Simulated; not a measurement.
Xe2+, configuration [Kr] 4d10 5s2 5p4. Method: scalar-relativistic Kohn-Sham, LDA (Slater exchange, Perdew-Wang correlation), spin-polarised, spherical densities, finite nucleus; open shells are filled with parallel spins first (spin-orbit coupling, left out, can overturn this in heavy ions); Fermi nuclear charge, rms radius 4.7859 fm; computed with a radial shooting solver on a logarithmic mesh with Libxc functionals.

X-ray form factor f0, the Fourier transform of the density (f0(0) = 52):

sin(theta)/lambda (1/angstrom),f0 (electrons)
0.05,51.233
0.1,49.150
0.15,46.273
0.2,43.148
0.25,40.136
0.3,37.390
0.4,32.682
0.5,28.751
0.6,25.448
0.8,20.620
1,17.576
1.25,14.850
1.5,12.453
2,8.533

The run behind this needed 0.3 s of wall time on one thread of Arm Neoverse N1. The host was shared, so the time is rough.
